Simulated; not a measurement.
C11H10O3S, SMILES C=Cc1cc(S(C)(=O)=O)c2ccoc2c1. Heavy atoms are numbered as in [CH2:1]=[CH:2][c:3]1[cH:4][c:5]([S:6]([CH3:7])(=[O:8])=[O:9])[c:10]2[cH:11][cH:12][o:13][c:14]2[cH:15]1.

Calculation: PBE-D3(BJ)/def2-SVP.

Bond lengths of the relaxed neutral molecule (Å): C1–C2 1.350, C2–C3 1.471, C3–C4 1.424, C3–C15 1.415, C4–C5 1.395, C5–S6 1.804, C5–C10 1.411, S6–C7 1.814, S6–O8 1.483, S6–O9 1.481, C10–C11 1.440, C10–C14 1.422, C11–C12 1.372, C12–O13 1.373, O13–C14 1.369, C14–C15 1.391.

Q: How do the bond lengths change in the relaxed cation? (Estimate from the structure and the level; the computed values follow.)

A: 
| bond | neutral (Å) | cation (Å) |
|---|---|---|
| C1–C2 | 1.350 | 1.373 |
| C2–C3 | 1.471 | 1.442 |
| C3–C4 | 1.424 | 1.439 |
| C3–C15 | 1.415 | 1.440 |
| C4–C5 | 1.395 | 1.382 |
| C5–S6 | 1.804 | 1.834 |
| C5–C10 | 1.411 | 1.428 |
| S6–C7 | 1.814 | 1.801 |
| S6–O8 | 1.483 | 1.481 |
| S6–O9 | 1.481 | 1.475 |
| C10–C11 | 1.440 | 1.415 |
| C10–C14 | 1.422 | 1.433 |
| C11–C12 | 1.372 | 1.400 |
| C12–O13 | 1.373 | 1.347 |
| O13–C14 | 1.369 | 1.379 |
| C14–C15 | 1.391 | 1.375 |
